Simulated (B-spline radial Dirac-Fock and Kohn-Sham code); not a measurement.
**Magnetic form factor of the 3d shell of Rf⁸⁴⁺**

System: Rf⁸⁴⁺ in the configuration [Ar] 3d2 (predicted ground configuration).

Model: relativistic Hartree-Fock (Dirac-Fock) wave functions, averaged over the configuration. Program: a radial finite-basis atomic code. ⟨j_K⟩ is the integral of the 3d radial density with the spherical Bessel function j_K(4πsr), s = sin θ/λ.

```
s (Å⁻¹)    ⟨j0⟩    ⟨j2⟩    ⟨j4⟩
      0  1.0000  0.0000  0.0000
   0.05  0.9997  0.0001  0.0000
    0.1  0.9990  0.0004  0.0000
   0.15  0.9977  0.0009  0.0000
    0.2  0.9959  0.0016  0.0000
   0.25  0.9936  0.0026  0.0000
    0.3  0.9908  0.0037  0.0000
   0.35  0.9875  0.0050  0.0000
    0.4  0.9837  0.0065  0.0000
   0.45  0.9794  0.0082  0.0000
    0.5  0.9746  0.0101  0.0000
    0.6  0.9636  0.0144  0.0001
    0.7  0.9508  0.0195  0.0002
    0.8  0.9362  0.0251  0.0003
    0.9  0.9200  0.0314  0.0004
      1  0.9022  0.0383  0.0006
    1.1  0.8829  0.0456  0.0009
    1.2  0.8622  0.0534  0.0013
    1.4  0.8172  0.0700  0.0023
    1.6  0.7682  0.0876  0.0037
```

Radial moments of the shell: ⟨r²⟩ = 0.01397, ⟨r⁴⟩ = 0.0003253, ⟨r⁶⟩ = 1.136e-05 in powers of bohr.

Values without a named source are computed, but for edge energies of neutral atoms, which are taken from tables.
